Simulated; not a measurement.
`C[SiH2][GeH2][F]` → `[F][GeH3]` + `C[SiH]`  (silylene formation by 1,1-elimination)

Program: an electronic-structure code. Geometries: PBE0-D4/def2-TZVP. ΔE: electronic, gas phase. CCSD(T)/CBS adds triple-zeta CCSD(T) − MP2 to the extrapolated MP2 energy (def2 sets, frozen cores). This one scheme is used for every species. Functionals use def2-TZVPP. For Ge outer-core shells are correlated without core-valence functions, which leaves a few kJ/mol of doubt a bond. Scalar relativity is left out up to krypton. Each species was taken in one conformer, which may not be the lowest.

```json
{"species": "`C[SiH2][GeH2][F]`", "LDA (SPW92) energy (Eh)": "-2503.38949"}
{"species": "`[F][GeH3]`", "LDA (SPW92) energy (Eh)": "-2174.88675"}
{"species": "`C[SiH]`", "LDA (SPW92) energy (Eh)": "-328.39673"}
```

(1) Work out ΔE.

Largest T1 diagnostic among the species: 0.012.

## Answers

(1) ΔE = (-2174.88675) + (-328.39673) − (-2503.38949) = 0.10601 Eh = +2.88 eV. CCSD(T)/CBS gives +2.59 eV.

In def2-TZVPP, CCSD(T) changes the Hartree–Fock value by +0.18 eV (the triples alone add +0.04 eV) and MP2 changes it by +0.33 eV. The D4 term adds +0.14 eV with B3LYP and +0.08 eV with PBE0; it sums over pairs of atoms, weighted by their polarisabilities, and B3LYP, whose exchange is more repulsive, gets the larger term.

B3LYP here is the variant with VWN-RPA as its local correlation; programs differ in this.

Wall times of runs on species here (5 to 11 atoms): PBE0-D4/def2-TZVPP single point (3 runs), 0.9 to 2.8 s each; PBE0-D4/def2-TZVP relaxation (3 runs), 8.5 to 41 s each; CCSD(T)/def2-TZVPP single point (3 runs), 4.3 s to 2.6 min each; PBE0-D4/def2-TZVP vibrational analysis (3 runs), 24 s to 2.4 min each. They ran on 2 to 4 threads of Arm Neoverse V2 (where recorded). Some hosts were shared, and the program was a development build.
